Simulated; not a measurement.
Species: U67+. Configuration: [Ar] 3d7. All-electron calculation, non-relativistic Kohn-Sham, LDA (Slater exchange, Perdew-Wang correlation), spin-unpolarised, spherical densities, point nucleus; relativity is left out, which matters for an element this heavy. Program: a radial shooting solver on a logarithmic mesh with Libxc functionals.

Normalised radial functions P(r) = r R(r), r in bohr:

```
   r/bohr * 4s, o 4p (the largest magnitude, 2.18, reaches the edge; | marks zero, & curves that meet)
0.0008769                             o *
 0.001115                             o *
 0.001406                             o  *
 0.001787                             o  *
 0.002272                             o   *
 0.002865                             o    *
 0.003642                             |o    *
  0.00463                             |o     *
 0.005839                             | o    *
 0.007423                             | o     *
 0.009362                             |   o   *
   0.0119                             |    o *
  0.01513                             |    * o
  0.01908                             | *      o
  0.02426                          *  |          o
  0.03083                     *       |            o
  0.03889                 *           |           o
  0.04943                 *           |        o
  0.06234                     *       | o
  0.07925                     o       |*
   0.1007             o               |           *
   0.1271            o                |                 *
   0.1615                     o       |          *
   0.2037                       *     |        o
    0.259      *                      |                       o
   0.3292  *                          |                         o
   0.4151           *                 |                 o
   0.5278                      *      |      o
   0.6709                           * |o
   0.8461                             &
```

4s (empty): eigenvalue -4473.5 eV, 3 radial nodes at r = 0.0208, 0.0769, 0.190 bohr, <r> = 0.308 bohr, 90 % of the charge inside 0.433 bohr. 4p (empty): eigenvalue -4367.5 eV, 2 radial nodes at r = 0.0654, 0.181 bohr, <r> = 0.301 bohr, 90 % of the charge inside 0.427 bohr.

Run time: the run behind this took 0.07 s (wall time) on one thread (processor not recorded).
